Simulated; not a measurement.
Reactions of C₃H₇FSn (`C[CH](C)[Sn][F]`).

Isolated molecules relaxed with PBE0-D4/def2-TZVP; ΔE leaves out vibrations. CBS: MP2 limit from def2 TZ/QZ plus the TZ coupled-cluster correction, frozen cores. This one scheme is used for every species. def2 core potentials past Kr. For Br, Mg, Sn outer-core shells are correlated without core-valence functions, which leaves a few kJ/mol of doubt a bond. Scalar relativity is left out up to krypton. One conformer a species, not always the lowest.

Task: Order these by ΔE at CCSD(T)/CBS, lowest first. (An estimate is asked.)
A. `C[CH](C)[Sn][F]` + `C[S][Mg][NH2]` → `C[S][Sn][F]` + `C[CH](C)[Mg][NH2]`
B. `C[CH](C)[Sn][F]` + H–F → `[F][Sn][F]` + propane
C. `C[CH](C)[Sn][F]` + H₂S → `[F][Sn][SH]` + propane
D. `C[CH](C)[Sn][F]` + `CC(C)C(C)Cl` → `C[CH](C)[Sn][CH](C)C` + `CC(F)Cl`
E. `C[CH](C)[Sn][F]` + HBr → `[F][Sn][Br]` + propane
F. `C[CH](C)[Sn][F]` + H₂O → `C[CH](C)[Sn][OH]` + H–F
G. `C[CH](C)[Sn][F]` + `O[SiH2]O[SiH](O)O` → `CO[SiH](O)O[SiH2]O` + `C[CH2][Sn][F]`

Result: E (-191.1 kJ/mol), B (-151.1 kJ/mol), C (-142.5 kJ/mol), A (+15.1 kJ/mol), F (+39.3 kJ/mol), G (+54.9 kJ/mol), D (+192.2 kJ/mol).

Largest T1 diagnostic: 0.017, for `[F][Sn][F]`.

Wall times of runs on species here: PBE0-D4/def2-TZVP vibrational analysis (15 runs), 0.8 s to 3.4 min each. They ran on 2 to 8 threads of various AMD EPYC and Arm Neoverse processors (where recorded). Some shared hosts; development build.
